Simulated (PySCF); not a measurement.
C₆ coefficients of unlike pairs at PBE0

Calculated with PySCF 2.14 from the dipole response of each species, C₆(A,B) = (3/π) ∫ α_A(iu) α_B(iu) du, in atomic units, from isotropic polarisabilities. For ions this is the dispersion term alone; charge-induced terms of lower order in 1/R come first.

```csv
species,configuration,basis,relativity,α (bohr³),C₆ (like pair)
N,[He] 2s2 2p3 (4S),dyall-av2z (11s7p2d),none,7.150,23.97
Mn²⁺,[Ar] 3d5 (6S),aug-cc-pVTZ (8s7p5d3f2g),none,3.784,11.16
Rn³⁺,[Xe] 4f14 5d10 6s2 6p3 (4S),aug-cc-pwCVTZ-PP with ECP60MDF (8s7p6d4f1g),core potential,11.03,79.99
Ne,[Ne] (1S),aug-cc-pVDZ (4s3p2d),none,2.032,4.571
```

Q: Estimate C₆ for Rn³⁺ with N.

A: The integral gives 43.19. The combination rule 2 C_A C_B / (C_A α_B/α_A + C_B α_A/α_B) gives 43.17 and the geometric mean 43.78.

No spin-orbit coupling is included, so Rn³⁺, close to jj coupling, stand for model states.

The other pairs:

```
      pair     C₆
Rn³⁺, Mn²⁺  29.65
  Ne, Mn²⁺  7.091
  Ne, Rn³⁺  18.58
     Ne, N  9.648
   Mn²⁺, N  15.71
```
